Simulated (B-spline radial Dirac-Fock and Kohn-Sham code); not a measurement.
## Ac⁺: non-radiative channels of the M5 vacancy

System: the Ac⁺ ion in the configuration 1s2 2s2 2p6 3s2 3p6 3d10 4s2 4p6 4d10 4f14 5s2 5p6 5d10 5f1 6s2 6p6 7s1 (an excited configuration).

Level of theory: independent-particle radiative and Coulomb Auger rates from relativistic LDA hole-state orbitals, with Dirac-Fock energies; a radial finite-basis atomic code. Kinetic energies are configuration averages from the vacuum level; the two-hole energies are estimated from single-hole states.

| transition | kinetic energy (eV) | width (meV) | share (%) |
| --- | --- | --- | --- |
| M5-N2N3 | 1126.6 | 16.4 | 0.5 |
| M5-N1N5 | 1256.7 | 109 | 3.4 |
| M5-N2N5 | 1410.2 | 111 | 3.4 |
| M5-N1N7 | 1592.4 | 55.6 | 1.7 |
| M5-N3N5 | 1605.9 | 163 | 5.0 |
| M5-N2N7 | 1746.7 | 32.6 | 1.0 |
| M5-N4N5 | 1851.6 | 233 | 7.2 |
| M5-N5N5 | 1888.0 | 258 | 8.0 |
| M5-N3O5 | 2185.5 | 19.3 | 0.6 |
| M5-N4N7 | 2188.5 | 137 | 4.2 |
| M5-N5N6 | 2215.8 | 213 | 6.6 |
| M5-N5N7 | 2226.8 | 345 | 10.6 |
| M5-N5O1 | 2265.5 | 22.7 | 0.7 |
| M5-N5O2 | 2326.5 | 24.1 | 0.7 |
| M5-N5O3 | 2370.7 | 35.9 | 1.1 |
| M5-N4O5 | 2434.5 | 27.9 | 0.9 |
| M5-N5O4 | 2463.4 | 39.9 | 1.2 |
| M5-N5O5 | 2470.3 | 75.2 | 2.3 |
| M5-N6N6 | 2544.6 | 18.5 | 0.6 |
| M5-N6N7 | 2552.2 | 590 | 18.2 |
| M5-N7N7 | 2561.8 | 403 | 12.4 |
| M5-N6O5 | 2798.7 | 24.1 | 0.7 |
| M5-N7O4 | 2800.7 | 22.0 | 0.7 |
| M5-N7O5 | 2807.5 | 46.8 | 1.4 |

The listed channels hold 93 % of the non-radiative rate. Summed by principal shells, of 3.24 eV in all: MNN 85.6 %, MNO 13.0 %, MOO 0.7 %, MNP 0.7 %.

Values without a named source are computed, but for edge energies of neutral atoms, which are taken from tables.
